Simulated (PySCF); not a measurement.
Geometry (Å), atoms numbered from 1 in this order:
```xyz
10

C     2.2122   -0.1162   -0.0527
C     0.7819   -0.0532    0.1468
N    -0.3576   -0.0031    0.3048
Al   -2.3699    0.1142    0.5973
H     2.6415    0.8940    0.0107
H     2.4310   -0.5431   -1.0419
H     2.6673   -0.7511    0.7210
H    -2.8708   -0.5407   -0.7784
H    -2.5052    1.7052    0.7524
H    -2.4880   -0.7735    1.9281
```

Geometry: PBE0-D3(BJ)/def2-SVP; GIAO shifts from PySCF 2.14, gas phase, non-relativistic, averaged over equivalent atoms.

At PBE0/pcSseg-1 (105 basis functions, 4.5 s wall time on 1 thread of an Intel Xeon 6975P-C, shared host):
```
    atoms  δ (ppm)
       C2    126.6
       C1      1.6
       N3    244.8
      Al4     47.8
H8/H9/H10     3.91
 H5/H6/H7     2.23
```

δ = σ(ref) − σ, references computed at the same level: TMS for ¹³C (σref 184.41) and ¹H (σref 31.27); ¹⁵N (σref 265.67) vs NH3; AlH4- for ²⁷Al (σref 489.28).

What do these become at CAM-B3LYP/pcSseg-2?

Results:


| atoms | δ at CAM-B3LYP/pcSseg-2 | change |
| --- | --- | --- |
| C2 | 129.1 | +2.5 |
| C1 | -0.2 | -1.8 |
| N3 | 247.1 | +2.3 |
| Al4 | 45.8 | -2.0 |
| H8/H9/H10 | 3.79 | -0.12 |
| H5/H6/H7 | 2.13 | -0.10 |

Referencing at the same level of theory: TMS for ¹³C (σref 182.55), ¹H (σref 31.34); NH3 for ¹⁵N (σref 261.83); ²⁷Al (σref 478.33) against AlH4-.

The largest change is at C2 (nitrilium-type carbon). Cost: 235 basis functions, 17 s wall time on 1 thread of an Intel Xeon 6975P-C, shared host.

Experimental scales use liquid or dissolved standards, which lie at an offset from isolated NH3 (liquid NH3: subtract about 20 ppm). Unscaled 15N shifts of sp2 nitrogen come out 20 to 40 ppm too high even then.
